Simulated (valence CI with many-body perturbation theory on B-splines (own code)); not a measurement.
Lv109+: magnetic and hyperfine properties of the levels

Computed by relativistic CI+MBPT: five valence electrons over a frozen Dirac-Fock core [He], radial functions for each j: 11 s, 11 p, 10 d, 8 f, 5 g, 2 h, with the one-electron correlation potential Σ1 (screened to all orders), the two-electron term Σ2, the three-electron term Σ3, Breit, model QED; selected single and double excitations, second order for the rest, scaled by the run's own slope (own B-spline code, finite nucleus).

No measured spectrum was set against this ion. As an estimate, large intervals hold to a few tenths of a per cent, small ones and those within an open d or f shell to about a per cent. Among the levels kept, up to 5200 cm⁻¹ of a level comes from second order outside the variational space, and about a tenth of that is noise between levels of different J, which matters for small intervals. The start configuration was taken from a lighter ion of the sequence.

A/g_I is the dipole constant over the nuclear g factor μ/I (μ in nuclear magnetons, uniformly magnetised nucleus), B/Q the quadrupole constant per barn. Both hold the static response of the core; the bare values leave it out. Large factors of s and p1/2 electrons are usually good to 5 to 10 %; those of open d and f shells near neutrality can be off by tens of per cent, and small factors of p3/2, d and f electrons come from cancelling terms and can be off by a factor of two or in sign, in half-filled shells by more. B is blank for J = 1/2, where it vanishes, and for nearly pure S terms. Energies count from the lowest level.

Levels are named by their leading jj configuration (3d3/2^4 stands for four electrons in 3d with j = 3/2), which in mixed levels can hold well under half, so a name can repeat and another be missing. Letters in brackets count levels of one name in rising energy.

```tsv
Level	E (× 10³ cm⁻¹)	g	A/g_I (MHz)	A/g_I bare	B/Q (MHz/b)	B/Q bare
(2s^2 2p1/2^2 2p3/2) J=3/2	0.00	1.244	3760000	3820000	8360000	8370000
(2s^2 2p1/2 2p3/2^2) J=3/2	110180	1.387	-2.61e+07	-2.60e+07	171000	171000
(2s^2 2p1/2 2p3/2^2) J=5/2	110250	1.094	3.37e+07	3.37e+07	-4070	-4080
(2s^2 2p1/2 2p3/2^2) J=1/2	111250	0.508	1.53e+08	1.53e+08		
(2s 2p1/2^2 2p3/2^2) J=5/2	114750	1.366	7.14e+07	7.08e+07	401000	401000
(2s 2p1/2^2 2p3/2^2) J=1/2	116500	1.860	3.42e+08	3.39e+08		
(2s 2p1/2^2 2p3/2^2) J=3/2	116540	1.119	-6.40e+07	-6.32e+07	-337000	-337000
(2s^2 2p1/2^2 3s) J=1/2	161370	1.943	9.79e+07	9.72e+07		
(2s^2 2p1/2^2 3p1/2) J=1/2	162780	0.602	4.71e+07	4.70e+07		
(2s^2 2p1/2^2 3p3/2) J=3/2	195290	1.294	1230000	1260000	2850000	2850000
(2s^2 2p1/2^2 3d3/2) J=3/2	196500	0.758	675000	676000	534000	536000
(2s^2 2p1/2^2 3d5/2) J=5/2	202670	1.163	210000	210000	471000	473000
(2s^2 2p3/2^3) J=3/2	222300	1.238	3810000	3870000	-8600000	-8610000
(2s 2p1/2 2p3/2^3) J=3/2 [a]	225800	1.550	6.77e+07	6.69e+07	-6430000	-6440000
(2s 2p1/2 2p3/2^3) J=5/2	226040	1.214	1.02e+08	1.01e+08	-8870000	-8880000
(2s 2p1/2 2p3/2^3) J=3/2 [b]	227370	0.915	5170000	5660000	-3400000	-3410000
(2s 2p1/2 2p3/2^3) J=1/2	227410	1.287	-1.60e+08	-1.58e+08		
(2p1/2^2 2p3/2^3) J=3/2	232570	1.241	3590000	3780000	-8440000	-8450000
(2s^2 2p1/2^2 4s) J=1/2	251140	1.970	3.90e+07	3.87e+07		
(2s^2 2p1/2^2 4p1/2) J=1/2	251660	0.632	1.92e+07	1.91e+07		
(2s^2 2p1/2^2 4p3/2) J=3/2	264990	1.311	536000	550000	1260000	1260000
(2s^2 2p1/2^2 4d3/2) J=3/2	265470	0.776	294000	294000	255000	256000
(2s^2 2p1/2^2 4d5/2) J=5/2	268110	1.179	102000	102000	214000	215000
(2s^2 2p1/2^2 4f5/2) J=5/2	268270	0.835	74100	74100	68200	68500
(2s^2 2p1/2^2 4f7/2) J=7/2	269450	1.123	35400	35500	69600	69800
(2s^2 2p1/2 2p3/2 3s) J=3/2 [a]	272060	1.605	3870000	3740000	5610000	5620000
(2s^2 2p1/2 2p3/2 3s) J=5/2	272110	1.235	5.28e+07	5.26e+07	8370000	8380000
(2s^2 2p1/2 2p3/2 3s) J=1/2	272210	1.250	-7.78e+07	-7.73e+07		
(2s^2 2p1/2 2p3/2 3s) J=3/2 [b]	272260	0.872	3.65e+07	3.66e+07	4590000	4600000
(2s^2 2p1/2 2p3/2 3p1/2) J=1/2	273350	1.695	-6.07e+07	-6.05e+07		
(2s^2 2p1/2 2p3/2 3p1/2) J=3/2 [a]	273360	1.059	2.78e+07	2.78e+07	1630000	1630000
(2s^2 2p1/2 2p3/2 3p1/2) J=5/2	273370	0.968	4.25e+07	4.25e+07	8320000	8330000
(2s^2 2p1/2 2p3/2 3p1/2) J=3/2 [b]	274480	1.241	6420000	6480000	8450000	8460000
(2s 2p1/2^2 2p3/2 3s) J=5/2	276080	1.507	9.05e+07	8.97e+07	8440000	8450000
(2s 2p1/2^2 2p3/2 3s) J=3/2 [a]	276640	1.339	1.01e+08	1.00e+08	4060000	4070000
(2s 2p1/2^2 2p3/2 3p1/2) J=5/2	277550	1.240	8.02e+07	7.96e+07	8370000	8380000
(2s 2p1/2^2 2p3/2 3p1/2) J=3/2 [a]	277650	1.561	9.90e+07	9.81e+07	5710000	5720000
(2s 2p1/2^2 2p3/2 3s) J=1/2	277660	0.798	-1.41e+08	-1.39e+08		
(2s 2p1/2^2 2p3/2 3s) J=3/2 [b]	277930	1.320	-3.64e+07	-3.59e+07	6320000	6330000
(2s 2p1/2^2 2p3/2 3p1/2) J=1/2	279020	1.243	-1.24e+08	-1.23e+08
```

Run time: the calculation behind this took 72 s on one thread of Arm Neoverse V1. The host was shared with other jobs, which can slow a run.
